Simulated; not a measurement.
Bonds to the group Y in Y-Ge(OH)3. Isolated molecules, 0 K electronic values unless said otherwise. Each species was relaxed from one start; no search for lower structures was made at this level. Strings in code marks are SMILES.

Method: CAM-B3LYP-D3(BJ)/def2-TZVP // B3LYP-D3(BJ)/def2-SVP.

| species | HOMO–LUMO gap (eV) | HOMO (eV) |
|---|---|---|
| group removed as a radical (`[OH][Ge]([OH])[OH]`) | – | – |
| Y = methyl (`[CH3][Ge]([OH])([OH])[OH]`) | 10.97 | -9.97 |
| Y = isopropyl (`[OH][Ge]([OH])([CH](C)C)[OH]`) | 10.36 | -9.37 |
| Y = n-butyl (`CCC[CH2][Ge]([OH])([OH])[OH]`) | 10.59 | -9.57 |
| Y = tert-butyl | 10.11 | -9.14 |
| Y = vinyl (`C=[CH][Ge]([OH])([OH])[OH]`) | 10.06 | -9.67 |
| Y = allyl (`C=C[CH2][Ge]([OH])([OH])[OH]`) | 9.45 | -8.61 |
| Y = 2,2,2-trifluoroethyl (`[OH][Ge]([OH])([OH])[CH2]C(F)(F)F`) | 11.39 | -10.54 |
